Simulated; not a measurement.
`C=C(C)S[SiH3]` → `C=CCS[SiH3]`  (isomerisation)

Program: an electronic-structure code. Geometries: PBE0-D4/def2-TZVP. ΔE: electronic, gas phase. CCSD(T)/CBS adds triple-zeta CCSD(T) − MP2 to the extrapolated MP2 energy (def2 sets, frozen cores). DFT in def2-TZVPP. Each species was taken in one conformer, which may not be the lowest.

`C=C(C)S[SiH3]`:

```xyz
13

C    -0.200   -1.485    0.886
C    -0.291   -0.741   -0.209
C    -1.576   -0.298   -0.824
S     1.188   -0.229   -1.085
Si    1.646    1.429    0.171
H    -1.096   -1.806    1.408
H     0.757   -1.794    1.288
H    -2.431   -0.664   -0.252
H    -1.625    0.793   -0.875
H    -1.656   -0.665   -1.851
H     2.068    0.985    1.524
H     2.757    2.163   -0.487
H     0.459    2.313    0.307
```

`C=CCS[SiH3]`:

Cartesian coordinates in Å:
```
C -0.595 -1.692 0.612
C -0.914 -0.883 -0.390
C 0.071 -0.332 -1.355
S 0.176 1.497 -1.283
Si 0.712 1.766 0.762
H 0.428 -2.018 0.773
H -1.345 -2.058 1.303
H -1.943 -0.560 -0.522
H 1.064 -0.754 -1.195
H -0.226 -0.538 -2.387
H -0.413 1.547 1.706
H 1.161 3.178 0.852
H 1.824 0.847 1.123
```

Q: Is it downhill or uphill in electronic energy at CCSD(T)/CBS, and by how much? (An estimate is asked.)

A: The calculation gave: Uphill: ΔE = +10.3 kJ/mol.

Q: What do these levels give: PBE-D4, r2SCAN-D4, PBE0-D4, ωB97M-V, r2SCAN, PBE0, HF/def2-TZVPP, MP2/def2-TZVPP, CCSD/def2-TZVPP, MP2/def2-QZVPP, SCS-MP2/def2-QZVPP, CCSD/CBS(def2)? (An estimate is asked.)

A: the program gave: PBE-D4 12.5, r2SCAN-D4 12.7, PBE0-D4 11.7, ωB97M-V 10.8, r2SCAN 12.7, PBE0 11.6, HF/def2-TZVPP 6.7, MP2/def2-TZVPP 14.3, CCSD/def2-TZVPP 9.8, MP2/def2-QZVPP 13.9, SCS-MP2/def2-QZVPP 12.1, CCSD/CBS(def2) 9.3 kJ/mol.

Largest T1 diagnostic among the species: 0.011.

In def2-TZVPP, CCSD(T) changes the Hartree–Fock value by +4.2 kJ/mol (the triples alone add +1.1 kJ/mol) and MP2 changes it by +7.6 kJ/mol.

Wall times of runs on species here (13 atoms): PBE-D4/def2-TZVPP single point (2 runs), 2.7 to 3.4 s each; r2SCAN-D4/def2-TZVPP single point (2 runs), 5.5 to 6.5 s each; B97M-V/def2-TZVPP single point, 11 s; MP2/def2-QZVPP single point (2 runs), 27 to 46 s each; PBE0-D4/def2-TZVP relaxation (2 runs), 43 s to 1.7 min each; CCSD(T)/def2-TZVPP single point (2 runs), 3.3 to 4.2 min each. They ran on 4 threads of Arm Neoverse V1 or Arm Neoverse V2. The hosts were shared, so the times are rough. The program was a development build.
